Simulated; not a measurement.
A nudged elastic band was laid between two geometries of Cl₄FHHf (7 atoms, charge 0, multiplicity 1).

Theory: RKS B3LYP-D4/def2-SVP.

* movable images: 5
* climbing image: yes
* spring: 5.0 eV/Å²
* optimiser: quadratic models (default)
* start path: through a guess of the saddle point
* force threshold: 0.03 eV/Å
* iteration limit: 60
* end points: relaxed

First end point:

```xyz
7
Properties=species:S:1:pos:R:3
Hf -0.089 0.000 0.040
Cl 0.202 0.000 2.433
Cl 2.160 0.000 -0.595
Cl -0.863 1.979 -0.958
Cl -0.863 -1.979 -0.958
F -2.277 0.000 1.067
H -2.010 0.000 1.976
```

Last end point:

```xyz
7
Properties=species:S:1:pos:R:3
Hf -0.528 0.000 -0.633
Cl -0.133 0.000 3.658
Cl 1.710 0.000 0.041
Cl -0.970 1.915 -1.905
Cl -0.970 -1.916 -1.905
F -1.695 0.000 0.882
H -1.154 0.000 2.864
```

Task: Which bonds break or form, and what moves?

Result: Bonds broken: Hf1–Cl2, F6–H7. Bonds formed: Cl2–H7. Cl4FHHf becomes Cl3FHf + ClH.

Task: Give the energies along the band, and the barrier.

Result: The forces met the threshold. The highest image is number 2 of 0 to 6, 7.9 kcal/mol above the first end and 6.3 kcal/mol above the last; the last end lies 1.6 kcal/mol above the first. A vibrational analysis at the climbing image gives one clearly imaginary mode, 433i cm⁻¹, and a faint second one (16i cm⁻¹) that may be numerical noise or a soft torsion: probably a first-order saddle point. The orbitals stay closed-shell, which can raise the energy where a bond breaks towards radicals; this wasn't checked here.

| image | path coordinate (Å) | energy (kcal/mol) | Hf1–Cl2 (Å) | F6–H7 (Å) | Cl2–H7 (Å) |
| --- | --- | --- | --- | --- | --- |
| 0 | 0.00 | 0.0 | 2.41 | 0.95 | 2.26 |
| 1 | 0.52 | 2.0 | 2.49 | 0.98 | 1.90 |
| 2 | 1.05 | 7.9 | 2.67 | 1.28 | 1.47 |
| 3 | 1.63 | 4.4 | 2.89 | 1.85 | 1.31 |
| 4 | 2.20 | 3.3 | 3.13 | 2.37 | 1.30 |
| 5 | 2.78 | 2.5 | 3.76 | 2.25 | 1.29 |
| 6 | 3.36 | 1.6 | 4.31 | 2.05 | 1.29 |

Task: What is the geometry of the highest image?

Result: 
```xyz
7
Properties=species:S:1:pos:R:3
Hf -0.386 0.000 -0.063
Cl 0.027 -0.002 2.580
Cl 1.964 0.001 -0.212
Cl -0.930 1.914 -1.284
Cl -0.930 -1.915 -1.282
F -2.112 0.002 1.112
H -1.374 0.000 2.152
```

The run took 3 min on 4 threads of Arm Neoverse V2, with other jobs on the host, peak memory 0.36 GiB.
